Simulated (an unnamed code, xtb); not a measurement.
One start, two levels: TiF2Cl2, start shape: seesaw, trans F/F.

```xyz
5

Ti     0.4573    -0.2786     0.0597
F      1.1468     1.1829     1.5980
F     -0.2322    -1.7401    -1.4786
Cl     0.3151     1.7032    -1.7593
Cl    -1.6869    -0.8675     1.5803
```
Charge 0, spin multiplicity 1.

With GFN2-xTB in xtb 6.7.1 the first stationary point (minimum) lies 116.2 kcal/mol below the start; the intended bonds are there, in a shape that is tetrahedral; point group C2v.

Q: What does B3LYP (VWN5)/def2-TZVP, restricted (unnamed code) give from the same start?

A: The same connectivity: the first stationary point (minimum) lies 165.1 kcal/mol below the start; the intended bonds are there, in a shape that is tetrahedral; point group C2v.
Distances (Å): Ti1–F2 1.747, Ti1–F3 1.747, Ti1–Cl4 2.186, Ti1–Cl5 2.186; angles (°): F2–Ti1–F3 109.1, F2–Ti1–Cl4 109.4, F2–Ti1–Cl5 109.4, F3–Ti1–Cl4 109.4, F3–Ti1–Cl5 109.4, Cl4–Ti1–Cl5 110.2.  Bonds are judged by distance (1.2 times the sum of covalent radii, 1.32 for bridging hydrogen, 1.5 where pieces are held stiffly; atoms across a flat four-ring of two O, N, S or halogen bridges, and doubly bridged s-block atoms, are not joined).
